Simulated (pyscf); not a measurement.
**Concerted two-bond exchange: cyclic C₂H₄Si (SMILES C1=C[SiH2]1) → cyclic C₂H₄Si (SMILES C1=C[SiH2]1)**

Gas phase, singlet surface, charge 0. Bonds broken: Si1–H2, C4–H6. Bonds formed: Si1–H6, H2–C4. These are the net changes: the ring bond Si1–C5 is also open at the saddle and closed on both sides. Optimised with ωB97X-D3(BJ)/def2-SVP in PySCF. Correlated levels are frozen-core, on RHF or UHF. ΔMP2 is the change of the MP2 total energy from the triple- to the quadruple-zeta basis.

Transition state (Å):

```xyz
7

Si    -1.5859    -0.6518     1.4820
H     -0.7262     0.6326     0.9833
H     -0.4239    -1.6192     1.3538
C     -0.8453     0.2259    -0.3024
C     -0.3752     0.6937    -1.3334
H     -1.8875    -0.6170    -0.1134
H      0.0364     1.1052    -2.2383
```

One imaginary mode, 1043i cm⁻¹; descent along it reached the two sides named.

| bond | change | reactant side (Å) | saddle | product side |
|---|---|---|---|---|
| Si1–H2 | breaks | 1.487 | 1.624 | 2.8 |
| C4–H6 | breaks | 1.093 | 1.354 | 2.9 |
| Si1–H6 | forms | 2.9 | 1.624 | 1.487 |
| H2–C4 | forms | 2.9 | 1.354 | 1.093 |

Electronic energies relative to the reactant's lowest minimum found (kcal/mol):

| level | barrier | reaction energy | reverse barrier |
|---|---|---|---|
| ωB97X-D3(BJ)/def2-TZVP | 90.1 | 0.0 | 90.1 |
| PBE/def2-TZVP | 72.6 | 0.0 | 72.6 |
| r²SCAN/def2-TZVP | 79.2 | 0.0 | 79.2 |
| B3LYP-D3(BJ)/def2-TZVP | 79.2 | 0.0 | 79.2 |
| PBE0-D3(BJ)/def2-TZVP | 81.7 | 0.0 | 81.7 |
| M06-2X/def2-TZVP | 83.4 | 0.0 | 83.4 |
| ωB97M-D3(BJ)/def2-TZVP | 83.6 | 0.0 | 83.6 |
| HF/def2-TZVP | 103.2 | 0.0 | 103.2 |
| MP2/def2-QZVPP | 83.0 | 0.0 | 83.0 |
| CCSD/def2-TZVPP | 86.6 | 0.0 | 86.6 |
| CCSD(T)/def2-TZVPP | 82.6 | 0.0 | 82.6 |
| CCSD(T)/def2-TZVPP + ΔMP2(QZVPP) | 83.0 | 0.0 | 83.0 |

With CCSD(T)/def2-TZVPP + ΔMP2(QZVPP) energies and thermal terms (ideal gas, 1 atm, RRHO with modes under 100 cm⁻¹ raised to 100, one conformer, R ln 2 for chiral ones without a mode under 150 cm⁻¹), in kcal/mol:

```tsv
T (K)	ΔH‡	ΔG‡	ΔH	ΔG
298	78.6	77.1	0.0	0.0
600	78.9	75.5	0.0	0.0
900	78.9	73.7	0.0	0.0
1200	78.7	72.0	0.0	0.0
```

The same reactants have a lower exit, to H₂C=CH–SiH: [singlet] (barrier +39.7 kcal/mol at ωB97M-D3(BJ), against +83.6 kcal/mol here). cyclic C₂H₄Si (SMILES C1=C[SiH2]1) lies 6.4 kcal/mol over its isomer HC≡C–SiH₃ (electronic energy, ωB97M-D3(BJ)). One saddle was located; it need not be the lowest between these sides. The CCSD(T) − MP2 part came from the unnamed code, without density fitting, on the same reference.
